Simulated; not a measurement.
`CS[S][GaH][F]` + `C[SeH]` → `C[Se][GaH][F]` + `CSS`  (ligand exchange at a Ga–S bond)

Calculated with an electronic-structure code (gas phase, PBE0-D4/def2-TZVP geometries, no zero-point term in ΔE). CBS: MP2 limit from def2 TZ/QZ plus the TZ coupled-cluster correction, frozen cores. Functionals use def2-TZVPP. B3LYP here is the variant with VWN-RPA as its local correlation; programs differ in this. For Ga, Se outer-core shells are correlated without core-valence functions, which leaves a few kJ/mol of doubt a bond. Scalar relativity is left out up to krypton. Each species was taken in one conformer, which may not be the lowest.

```tsv
level	ΔE (kcal/mol)	difference from CCSD(T)/CBS
B3LYP-D4	-4.7	0.5
r2SCANh-D4	-5.2	0.0
B3LYP	-5.7	-0.5
r2SCANh	-5.4	-0.2
MP2/def2-SVP	-3.6	1.6
HF/def2-TZVPP	-5.8	-0.6
SCS-MP2/def2-TZVPP	-5.0	0.2
CCSD(T)/def2-TZVPP	-4.9	0.3
HF/CBS(def2)	-5.7	-0.5
MP2/CBS(def2)	-5.3	-0.1
CCSD(T)/CBS	-5.2	0
```

Largest T1 diagnostic among the species: 0.014.

In def2-TZVPP, CCSD(T) changes the Hartree–Fock value by +0.9 kcal/mol (the triples alone add +0.2 kcal/mol) and MP2 changes it by +0.8 kcal/mol. The D4 term adds +1.0 kcal/mol with B3LYP and +0.5 kcal/mol with PBE0; it sums over pairs of atoms, weighted by their polarisabilities, and B3LYP, whose exchange is more repulsive, gets the larger term. At CCSD(T), def2-SVP lies +1.8 kcal/mol from the extrapolated value and def2-TZVPP +0.3 kcal/mol.

CCSD(T)/CBS has its own doubt, a few kJ/mol and more with outer-core shells, so smaller differences from it don't rank the levels.

Wall times of runs on species here (6 to 9 atoms): PBE0-D4/def2-TZVPP single point (4 runs), 1.5 to 3.6 s each; CCSD(T)/def2-SVP single point (4 runs), 1 to 9.5 s each; PBE0-D4/def2-TZVP relaxation (4 runs), 9.5 s to 2 min each; CCSD(T)/def2-TZVPP single point (4 runs), 17 s to 2.9 min each. They ran on 2 to 4 threads of Arm Neoverse V2 (where recorded). Some hosts were shared, so the times are rough. The program was a development build.
